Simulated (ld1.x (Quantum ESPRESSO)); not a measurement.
Building the ultrasoft potential for indium (PW91, scalar-relativistic).

In, ultrasoft, made with ld1.x (Quantum ESPRESSO) 7.5 (PW91, scalar-relativistic). Core [Kr], reference 4d10 5s2 5p0.5 (charge +0.5). Waves: 5s (bound): rcut 1.75, rcutus 2.15 bohr; 5s channel at 0.05 Ry: rcut 1.75, rcutus 2.15 bohr; 5p (bound): rcut 2.35, rcutus 2.75 bohr; 5p channel at 0.05 Ry: rcut 2.35, rcutus 2.75 bohr; 4d (bound): rcut 1.15, rcutus 1.45 bohr; 4d channel at -0.25 Ry: rcut 1.15, rcutus 1.45 bohr. Local part: all-electron potential smoothed inside 1.10 bohr (lloc = -1). Core correction: Bessel-smoothed model core inside 1.35 bohr. Augmentation charge: PSQ, inside the norm-conserving radii.

All-electron outer shells of the reference configuration (PW91, scalar-relativistic, ld1.x):

```json
{"shell": "4p", "level (eV)": "-81.68", "outermost node (bohr)": "0.42", "outermost maximum (bohr)": "0.82"}
{"shell": "4d", "level (eV)": "-22.17", "outermost node (bohr)": "0.40", "outermost maximum (bohr)": "0.94"}
{"shell": "5s", "level (eV)": "-11.48", "outermost node (bohr)": "1.02", "outermost maximum (bohr)": "2.13"}
{"shell": "5p", "level (eV)": "-5.36", "outermost node (bohr)": "1.14", "outermost maximum (bohr)": "2.74"}
```

Does this generation succeed?

No. ld1.x (Quantum ESPRESSO) 7.5 stopped with "chargeps: negative rho": the spherical valence density built from the smooth waves and the augmentation charge turned negative at some radius.

Timing: the calculation behind this lasted 0.12 s of wall time on one thread (processor not recorded).
